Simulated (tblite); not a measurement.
Input of a run (GFN2-xTB geometry optimisation, gas phase (tblite 0.8.0)), started from a force field or distance geometry:
```
{"job": {"kind": "relax", "xc": "GFN2-xTB", "basis": "xTB"}, "charge": 0, "multiplicity": 1}
N      3.796400    -1.038300    -0.020800
C      2.671300    -0.698100    -0.022700
C      1.304600    -0.301700    -0.001500
C      0.374200    -1.270700    -0.077300
C     -0.967100    -1.276900    -0.075100
C     -1.871900    -0.288700    -0.039700
C     -1.652800     1.029800     0.034300
C     -0.286200     1.687900     0.092900
O     -0.283500     2.894800     0.157200
C      1.061700     1.019000     0.070300
H      0.787200    -2.295200    -0.122400
H     -1.416400    -2.277400    -0.140800
H     -2.920700    -0.592400    -0.054800
H     -2.503900     1.696100     0.063700
H      1.902500     1.719600     0.114900
```

Output (eV, eV/Å):
```
step      E/eV     max force
  0    -721.89152    4.143
  1    -721.84805   12.568
  2    -722.11064    5.186
  3    -722.34329    1.635
  4    -722.40377    0.791
  5    -722.44291    1.054
  6    -722.49257    1.228
  7    -722.51762    0.520
  8    -722.52759    0.327
  9    -722.53673    0.497
 10    -722.54249    0.374
 11    -722.54461    0.122
 12    -722.54533    0.077
 13    -722.54620    0.145
 14    -722.54724    0.168
 15    -722.54788    0.099
 16    -722.54814    0.041
 17    -722.54830    0.059
 18    -722.54846    0.064
 19    -722.54860    0.054
 20    -722.54872    0.036
 21    -722.54885    0.048
 22    -722.54907    0.075
 23    -722.54933    0.073
 24    -722.54954    0.037
 25    -722.54965    0.025
 26    -722.54972    0.027
 27    -722.54977    0.027
 28    -722.54980    0.016
 29    -722.54982    0.009
```

Question: Summarise the run.

Answer: The energy falls by 15.2 kcal/mol over 29 L-BFGS steps, the largest force on an atom goes from 4.14 to 0.009 eV/Å, and the atoms move by 0.090 Å rms after alignment. The bond that changes most is C3–C4 (unsaturated ring carbon to unsaturated ring CH carbon), which lengthens by 0.085 Å. Bonds longer at the end by more than 0.005 Å: 6 of 15; shorter: 7. Among the angles that change most is C6–C7–C8, from 125.2° to 131.6°. The energy rose by more than 1e-5 eV at step 1.

Question: What are the final bond lengths?

Answer: N1≡C2 1.145 Å, C2–C3 1.425 Å, C3–C4 1.431 Å, C4–C5 1.354 Å, C5–C6 1.423 Å, C6–C7 1.350 Å, C7–C8 1.462 Å, C8=O9 1.223 Å, C8–C10 1.462 Å, C3–C10 1.359 Å, C4–H11 1.083 Å, C5–H12 1.083 Å, C6–H13 1.084 Å, C7–H14 1.084 Å, C10–H15 1.086 Å. Numbering counts from 1 in the input's order; the species is `N#CC1=CC(=O)C=CC=C1`.

Hardware: an Intel Xeon at 2.70 GHz with one thread, no GPU, shared host with 64 logical CPUs at a one-minute load of 5.9. Cost: 0.27 s of wall time.

Its GFN2-xTB frequencies are all real (lowest 25 cm⁻¹).

These are computed values.
